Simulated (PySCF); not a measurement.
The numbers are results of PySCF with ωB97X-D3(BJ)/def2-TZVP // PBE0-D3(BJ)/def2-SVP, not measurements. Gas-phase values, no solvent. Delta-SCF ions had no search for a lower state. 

Reference species (SMILES): `CB1C=Cc2ccccc21` (neutral, multiplicity 1).

```
Property                                            Result
------------------------------------------------  --------
vertical ionisation energy (Delta-SCF)             8.19 eV
adiabatic ionisation energy (no zero-point term)   8.03 eV
HOMO                                              -8.50 eV
dipole moment                                       0.30 D
```

Changed species: `[c]12ccccc2C=[CH][GaH]1` (E = [GaH]; the reference has E = B(C)).

Q: Predict the effect on the vertical ionisation energy (Delta-SCF), adiabatic ionisation energy (no zero-point term), HOMO and dipole moment.

A: the vertical ionisation energy (Delta-SCF) rises by 0.02 eV, to 8.21 eV; the adiabatic ionisation energy (no zero-point term) is nearly the same; the HOMO falls by 0.05 eV, to -8.55 eV; the dipole moment falls by 0.16 D, to 0.14 D.
